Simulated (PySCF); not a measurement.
Intended: C4H4N, charge -1, singlet, geometry from GFN2-xTB, LC-WPBE/6-31G, TDA (PySCF).

The PySCF input:
```python
from pyscf import gto, scf, dft, tdscf

mol = gto.Mole()
mol.atom = '''
    N     0.001351    0.001733    1.217511
    C    -0.015005    1.069239    0.393193
    C     0.015881   -1.068115    0.396201
    C    -0.011181    0.700295   -0.939771
    C     0.009098   -0.702967   -0.937796
    H    -0.029086    2.075704    0.802425
    H     0.030873   -2.073411    0.808265
    H    -0.021643    1.356719   -1.804030
    H     0.017643   -1.361849   -1.800204
'''
mol.basis = '6-31g'
mol.charge = -1
mol.spin = 0
mol.verbose = 4
mol.build()

mf = dft.RKS(mol)
mf.xc = 'lc_wpbe'
mf.kernel()
td = mf.TDDFT_TDA()
td.nstates = 5
td.kernel()
td.analyze()
```

The log (banner, timings and long lists left out):

```
    S. Lehtola, C. Steigemann, M. J. T. Oliveira, and M. A. L. Marques,  SoftwareX 7, 1–5 (2018)
XC functionals = lc_wpbe
    O. A. Vydrov and G. E. Scuseria,  J. Chem. Phys. 125, 234109 (2006)
radial grids:
    Treutler-Ahlrichs [JCP 102, 346 (1995); DOI:10.1063/1.469408] (M4) radial grids

becke partition: Becke, JCP 88, 2547 (1988); DOI:10.1063/1.454033
pruning grids: <function nwchem_prune>
grids dens level: 3
symmetrized grids: False
atomic radii adjust function: <function treutler_atomic_radii_adjust>
small_rho_cutoff = 0
Set gradient conv threshold to 3.16228e-05
Initial guess from minao.
tot grids = 109608
init E= -210.526395511581
  HOMO = -0.222774728068124  LUMO = 0.0458377211829373  gap/eV = 7.30932
cycle= 1 E= -209.294906616989  delta_E= 1.23  |g|= 0.434  |ddm|= 3.11
  HOMO = -0.0139963146795568  LUMO = 0.421572645261761  gap/eV = 11.85244
cycle= 2 E= -209.326456376375  delta_E= -0.0315  |g|= 0.351  |ddm|= 0.953
  HOMO = -0.0751123067552772  LUMO = 0.406000003817419  gap/eV = 13.09173
cycle= 3 E= -209.353085725265  delta_E= -0.0266  |g|= 0.0621  |ddm|= 0.403
  HOMO = -0.0879983094356243  LUMO = 0.397944093655098  gap/eV = 13.22317
cycle= 4 E= -209.354020018136  delta_E= -0.000934  |g|= 0.0279  |ddm|= 0.0939
  HOMO = -0.0850807403034437  LUMO = 0.401919551589215  gap/eV = 13.25195
cycle= 5 E= -209.354235321941  delta_E= -0.000215  |g|= 0.00464  |ddm|= 0.0535
  HOMO = -0.0845463947499121  LUMO = 0.401739842294114  gap/eV = 13.23252
cycle= 6 E= -209.354243847787  delta_E= -8.53e-06  |g|= 0.00194  |ddm|= 0.00943
  HOMO = -0.0847738749920259  LUMO = 0.401624415519705  gap/eV = 13.23557
cycle= 7 E= -209.35424647721  delta_E= -2.63e-06  |g|= 0.000619  |ddm|= 0.00617
  HOMO = -0.0847025128702346  LUMO = 0.401657786618872  gap/eV = 13.23454
cycle= 8 E= -209.35424678729  delta_E= -3.1e-07  |g|= 8.39e-05  |ddm|= 0.00216
  HOMO = -0.0846978762278969  LUMO = 0.401652805723265  gap/eV = 13.23428
cycle= 9 E= -209.354246794554  delta_E= -7.26e-09  |g|= 1.22e-05  |ddm|= 0.000425
  HOMO = -0.0846980331058964  LUMO = 0.401652484176532  gap/eV = 13.23427
cycle= 10 E= -209.354246794693  delta_E= -1.39e-10  |g|= 2.63e-06  |ddm|= 7.41e-05
  HOMO = -0.0846979342437699  LUMO = 0.401652178373938  gap/eV = 13.23426
Extra cycle  E= -209.354246794695  delta_E= -1.36e-12  |g|= 1.77e-06  |ddm|= 9.06e-06
converged SCF energy = -209.354246794695
Traceback (most recent call last):
  File "input.py", line 24, in <module>
  File "site-packages/pyscf/scf/hf.py", line 1813, in __getattr__
AttributeError: 'RKS' object has no attribute 'TDDFT_TDA'
```

Q: Why isn't this the intended calculation, and what should change?

A: The class name is misspelt. The run stops with an error: `AttributeError: 'RKS' object has no attribute 'TDDFT_TDA'`. Mend: TDA.
```diff
 mf.kernel()
-td = mf.TDDFT_TDA()
+td = mf.TDA()
 td.nstates = 5
```
The mended run converges to -209.35425 Eh.
